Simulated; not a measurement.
`C[C](=O)[GaH][SiH3]` + H₂ → `C[C](=O)[GaH2]` + SiH₄ at 400 K and 1 bar (hydrogenolysis of a Ga–Si bond).

Calculated with an electronic-structure code (gas phase, PBE0-D4/def2-TZVP geometries, no zero-point term in ΔE). CBS: MP2 limit from def2 TZ/QZ plus the TZ coupled-cluster correction, frozen cores. This one scheme is used for every species. For Ga outer-core shells are correlated without core-valence functions, which leaves a few kJ/mol of doubt a bond. Scalar relativity is left out up to krypton. Each species was taken in one conformer, which may not be the lowest.

```json
{"species": "`C[C](=O)[GaH][SiH3]`", "CCSD(T)/CBS energy (Eh)": "-2368.47549", "H − E (kJ/mol)": "242.6", "S (J/(mol·K))": "450.2"}
{"species": "H₂", "CCSD(T)/CBS energy (Eh)": "-1.17544", "H − E (kJ/mol)": "38.0", "S (J/(mol·K))": "139.0"}
{"species": "`C[C](=O)[GaH2]`", "CCSD(T)/CBS energy (Eh)": "-2078.18620", "H − E (kJ/mol)": "184.0", "S (J/(mol·K))": "365.6"}
{"species": "SiH₄", "CCSD(T)/CBS energy (Eh)": "-291.46306", "H − E (kJ/mol)": "96.9", "S (J/(mol·K))": "218.6"}
```

H − E and S are ideal-gas, rigid-rotor, harmonic terms from PBE0-D4/def2-TZVP, for one conformer and one mirror image of each species. For small species the MP2-based limit differs from directly extrapolated CCSD(T) by up to some mEh (0.8 for H₂); such offsets cancel only in part. 1 Eh = 2625.50 kJ/mol, R = 8.31446 J/(mol·K).

Problem. By hand: ΔE, ΔH, ΔS and ΔG.

Solution. ΔE = (-2078.18620) + (-291.46306) − (-2368.47549) − (-1.17544) = 0.00167 Eh = 4.4 kJ/mol. Δ(H − E) = 184.0 + 96.9 − 242.6 − 38.0 = 0.3, so ΔH = 4.7 kJ/mol. ΔS = 365.6 + 218.6 − 450.2 − 139.0 = -5.0 J/(mol·K). ΔG = 4.7 − 400 × (-5.0)/1000 = 6.7 kJ/mol.

Problem. By hand: the equilibrium constant, and the temperature at which ΔG would vanish if ΔH and ΔS stayed fixed.

Solution. log₁₀ K = −ΔG/(RT ln 10) = -0.9. ΔH and −TΔS have one sign here, so there is no such temperature. One of them is within its doubt of zero, so this could turn.

TΔS isn't small against ΔH here. A doubt of 5 kJ/mol in ΔE shifts log₁₀ K by 0.7 here. Other conformers and mirror images would add mixing entropy, several J/(mol·K) or more a flexible species. Modes under 60 cm⁻¹, often nearly free rotors, make the harmonic entropy too high. These are equilibria of isolated gas molecules and say nothing of rates. Largest T1 diagnostic: 0.017 (customary marks: 0.02 for closed shells, 0.045 for open ones).

Wall-clock times of runs on species here (2 to 12 atoms): PBE0-D4/def2-TZVP relaxation (4 runs), 0.15 s to 2.1 min each; PBE0-D4/def2-TZVP vibrational analysis (4 runs), 0.15 s to 4 min each. They ran on 2 to 4 threads of Arm Neoverse V2 (where recorded). Some hosts were shared, so the times are rough. The program was a development build.
